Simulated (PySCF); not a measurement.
# Dipole moment and polarisability of `C=C/C=C/C(=C)CCl`

Compound: C₇H₉Cl.
Structure used (GFN2-xTB), in Å, numbered top down from 1:
```xyz
17
C7H9Cl angstrom
C      3.3102    0.6544   -0.2075
C      2.3121   -0.2220   -0.1200
C      0.9241    0.1576   -0.0714
C     -0.0760   -0.7335    0.0144
C     -1.4919   -0.4338    0.0771
C     -2.3961   -1.4103    0.2028
C     -1.9364    0.9952    0.0202
Cl    -1.5224    1.8290    1.5575
H      3.1256    1.7155   -0.2457
H      4.3406    0.3457   -0.2402
H      2.5226   -1.2833   -0.0809
H      0.7253    1.2194   -0.0979
H      0.1681   -1.7881    0.0509
H     -2.1041   -2.4451    0.2500
H     -3.4511   -1.2060    0.2619
H     -1.4404    1.5472   -0.7774
H     -3.0172    1.0701   -0.0895
```

Level: wB97X-D/def2-SVPD (PySCF), static field, nuclei fixed, core orbitals frozen in the response. The polarisability tensor in these axes (au):

```
x   159.59  29.29  -7.21
y    29.29 105.17   3.60
z    -7.21   3.60  72.85
```

Problem. What are the eigenvalues, a third of the trace, and Δα (Δα² = ½Σ(αi − αj)² over the three pairs)?

Solution. Principal values 70.81, 94.16 and 172.63 au; mean 112.54 au = 16.68 Å³ = 18.55 × 10⁻⁴⁰ C²·m²/J; Δα = 92.38 au (82 % of the mean).

Problem. What is the dipole moment, and where does it point?

Solution. (-0.22, -1.07, -1.51) D, 1.87 D in size, pointing from the negative to the positive side. Measured along this direction, the outermost atoms are Cl8 at the negative end and H14 at the positive end.

Problem. In a dilute gas of rigid molecules at 400 K, how does the orientational term μ²/3kT compare with the electronic polarisability?

Solution. In Gaussian units μ²/3kT = 21.00 Å³ against 16.68 Å³, a ratio of 1.26; the Debye molar polarisation (4π/3)N_A(α + μ²/3kT) is 95.0 cm³/mol, leaving out the vibrational part.

Problem. Refractivity n − 1 of an ideal gas of it at 350 K and 1 atm, from the electronic α?

Solution. N = p/kT = 2.0968 × 10¹⁹ cm⁻³, so n − 1 = 2π × N × 16.68 × 10⁻²⁴ cm³ = 2197 × 10⁻⁶ at long wavelengths.

Problem. What depolarisation ratio follows for Rayleigh scattering of linearly polarised light, taking the static tensor?

Solution. ρ = 3Δα²/(45ᾱ² + 4Δα²) = 25603.1/(569894 + 34137.5) = 0.0424.

Problem. Along which axes do the principal values lie, and how far do the nuclei extend along each?

Solution. Largest value along (0.92, 0.40, -0.05), where the nuclei span 7.78 Å; middle along (-0.37, 0.89, 0.27), 4.70 Å; least along (0.15, -0.23, 0.96), 2.16 Å. The response follows the extents in order.

The structure is a single GFN2-xTB conformer in the gas phase; no vibrational or solvent corrections.

Timing: the TDDFT wB97X-D/def2-SVPD run behind this (17 atoms in its input) took 57 s of wall time on one thread of AMD EPYC 7R43, with a peak memory of 1.1 GiB. The host was shared, so the time is rough.
